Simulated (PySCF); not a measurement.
Cl₂Pb, singlet, geometry from GFN2-xTB (such geometries of metal compounds can be far from the true shape) (core potentials on Pb).

The PySCF input:
```python
from pyscf import gto, scf, dft

mol = gto.Mole()
mol.atom = '''
    Pb    0.007651   -0.011172    0.463444
    Cl    1.261912    1.446514   -1.104634
    Cl   -1.298818   -1.392625   -1.130800
'''
mol.basis = 'def2-svpd'
mol.ecp = {'Pb': 'def2-svpd'}
mol.charge = 0
mol.spin = 0
mol.verbose = 4
mol.build()

mf = dft.RKS(mol)
mf.xc = 'wb97x'
mf = mf.density_fit(auxbasis='def2-universal-jkfit')
mf.kernel()
```

Question: What is the computed Mulliken (on the basis functions themselves) charges in atom order (DF-WB97X/def2-SVPD run with PySCF)?

Answer: Pb1 1.23, Cl2 -0.61, Cl3 -0.61

Question: Give the dipole moment at the level DF-WB97X/def2-SVPD.

Answer: 4.96 D
